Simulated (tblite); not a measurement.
Species: C4H8FO2S (doublet state).
Numbering: `[CH3:1][O:2][CH2:3][C:4]([SH:5])[O:6][CH2:7][F:8]` (hydrogens: H9, H10, H11 on C1; H12, H13 on C3; H14 on S5; H15, H16 on C7)

Computed with GFN2-xTB (tblite), gas phase: L-BFGS steps from a force-field or distance-geometry start until the largest atomic force falls under 0.01 eV/Å.

Step 40: E = -780.0664 eV
```
atom  x, y, z in Å  |  force x, y, z in eV/Å
C1      2.2073   -0.9127    0.2903    0.011  -0.019  -0.028
O2      0.8528   -0.6186    0.0586    0.004  -0.053   0.038
C3      0.5546    0.7331    0.3171   -0.014  -0.010  -0.012
C4     -0.9059    0.9795    0.1086   -0.027  -0.032  -0.034
S5     -1.4858    2.5853   -0.2184   -0.001   0.006   0.033
O6     -1.8449    0.2095    0.7440   -0.036  -0.011   0.013
C7     -2.0884   -1.0471    0.1677   -0.004  -0.027   0.000
F8     -2.6354   -1.8408    1.1171   -0.015   0.083   0.019
H9      2.4838   -0.6933    1.3310    0.022  -0.032  -0.093
H10     2.3366   -1.9756    0.0899   -0.008   0.065   0.017
H11     2.8416   -0.3266   -0.3876    0.067  -0.047   0.072
H12     0.8580    0.9800    1.3538   -0.018  -0.012   0.071
H13     1.1420    1.3748   -0.3593   -0.025   0.105  -0.022
H14    -0.3453    3.0442   -0.7329    0.020   0.019  -0.041
H15    -2.8188   -0.9603   -0.6541   -0.027  -0.025   0.022
H16    -1.1599   -1.5225   -0.1674    0.051  -0.009  -0.053
```

Step 41: E = -780.0683 eV
```
atom  x, y, z in Å  |  force x, y, z in eV/Å
C1      2.2063   -0.9107    0.2844    0.019  -0.016  -0.033
O2      0.8508   -0.6213    0.0536    0.022  -0.009   0.079
C3      0.5502    0.7278    0.3271   -0.016   0.016  -0.012
C4     -0.9056    0.9805    0.1009   -0.029  -0.036  -0.031
S5     -1.4792    2.5834   -0.2493   -0.023   0.017   0.039
O6     -1.8557    0.2201    0.7311   -0.029  -0.028  -0.011
C7     -2.0889   -1.0468    0.1723    0.009  -0.023  -0.003
F8     -2.6200   -1.8322    1.1378   -0.037   0.078  -0.007
H9      2.4831   -0.7093    1.3292   -0.005  -0.035  -0.105
H10     2.3411   -1.9675    0.0620    0.009   0.032   0.023
H11     2.8377   -0.3076   -0.3809    0.075  -0.045   0.062
H12     0.8390    0.9627    1.3728   -0.017  -0.035   0.010
H13     1.1457    1.3758   -0.3367   -0.018   0.101   0.009
H14    -0.3295    3.0507   -0.7344    0.031   0.001  -0.040
H15    -2.8237   -0.9759   -0.6483   -0.027  -0.042   0.061
H16    -1.1589   -1.5207   -0.1632    0.038   0.023  -0.042
```

Step 42: E = -780.0701 eV
```
atom  x, y, z in Å  |  force x, y, z in eV/Å
C1      2.2052   -0.9086    0.2774    0.033  -0.013  -0.034
O2      0.8487   -0.6237    0.0498    0.032   0.049   0.093
C3      0.5448    0.7230    0.3374   -0.013   0.041  -0.003
C4     -0.9067    0.9807    0.0927   -0.039  -0.010  -0.019
S5     -1.4728    2.5819   -0.2820    0.037   0.018   0.026
O6     -1.8682    0.2303    0.7188   -0.004  -0.044  -0.055
C7     -2.0889   -1.0468    0.1773    0.012  -0.006  -0.005
F8     -2.6047   -1.8232    1.1585   -0.049   0.060  -0.025
H9      2.4817   -0.7268    1.3255   -0.020  -0.035  -0.090
H10     2.3458   -1.9588    0.0329    0.021   0.000   0.022
H11     2.8351   -0.2881   -0.3730    0.070  -0.044   0.044
H12     0.8188    0.9446    1.3923   -0.022  -0.049  -0.062
H13     1.1482    1.3791   -0.3133   -0.025   0.071   0.054
H14    -0.3095    3.0555   -0.7361   -0.026  -0.035  -0.016
H15    -2.8290   -0.9927   -0.6409   -0.020  -0.056   0.092
H16    -1.1562   -1.5174   -0.1590    0.010   0.053  -0.022
```

Step 43: E = -780.0707 eV
```
atom  x, y, z in Å  |  force x, y, z in eV/Å
C1      2.2075   -0.9091    0.2741   -0.004   0.028  -0.009
O2      0.8507   -0.6266    0.0496    0.025   0.101   0.075
C3      0.5431    0.7186    0.3424   -0.011   0.061   0.008
C4     -0.9053    0.9790    0.0818    0.034  -0.036  -0.023
S5     -1.4652    2.5809   -0.2879   -0.166   0.051   0.064
O6     -1.8715    0.2339    0.7054   -0.003   0.004  -0.048
C7     -2.0889   -1.0473    0.1779    0.037   0.003  -0.019
F8     -2.5968   -1.8061    1.1751   -0.066  -0.021  -0.024
H9      2.4879   -0.7374    1.3190   -0.028  -0.018   0.040
H10     2.3481   -1.9523    0.0217    0.048  -0.165  -0.020
H11     2.8402   -0.2853   -0.3642    0.097   0.032  -0.061
H12     0.8013    0.9316    1.4047   -0.010  -0.044  -0.115
H13     1.1493    1.3821   -0.2994   -0.009   0.040   0.090
H14    -0.3163    3.0705   -0.7429    0.120  -0.035  -0.052
H15    -2.8334   -1.0016   -0.6355   -0.052  -0.074   0.076
H16    -1.1584   -1.5219   -0.1633   -0.014   0.074   0.017
```

Problem. Estimate the geometry and energy of step 44. (The exact step hangs on the optimiser's Hessian estimate; all steps are aligned on step 43, rigid shifts and turns removed.)

Solution. E = -780.0735 eV, largest force 0.155 eV/Å
```
atom  x, y, z in Å  |  force x, y, z in eV/Å
C1      2.2054   -0.9063    0.2650    0.047  -0.003  -0.017
O2      0.8473   -0.6271    0.0477    0.032   0.122   0.036
C3      0.5368    0.7158    0.3538   -0.008   0.068   0.014
C4     -0.9077    0.9801    0.0749   -0.006   0.031   0.002
S5     -1.4619    2.5799   -0.3284    0.069   0.025   0.021
O6     -1.8870    0.2457    0.6931    0.031  -0.036  -0.106
C7     -2.0887   -1.0472    0.1840   -0.004   0.027   0.003
F8     -2.5821   -1.8004    1.1944   -0.044  -0.007  -0.045
H9      2.4815   -0.7569    1.3153   -0.015  -0.027   0.019
H10     2.3549   -1.9448   -0.0122    0.033  -0.070  -0.002
H11     2.8362   -0.2604   -0.3571    0.052  -0.021  -0.024
H12     0.7833    0.9116    1.4233   -0.029  -0.032  -0.149
H13     1.1536    1.3873   -0.2720   -0.042   0.002   0.119
H14    -0.2861    3.0672   -0.7420   -0.064  -0.085   0.005
H15    -2.8403   -1.0231   -0.6254   -0.018  -0.069   0.102
H16    -1.1529   -1.5124   -0.1558   -0.034   0.076   0.022
```

The energy changes by -0.0028 eV. The first-order estimate −F·Δx gives -0.0046 eV and the mean of the old and new forces, exact on a quadratic surface, -0.0026 eV. The step makes an angle of 83° with the force vector and moves no atom by more than 0.041 Å.

The cost below is that of the whole relaxation. Hardware: one thread of an Arm Neoverse V1, no GPU, on a shared host. Cost: 0.87 s of wall time.
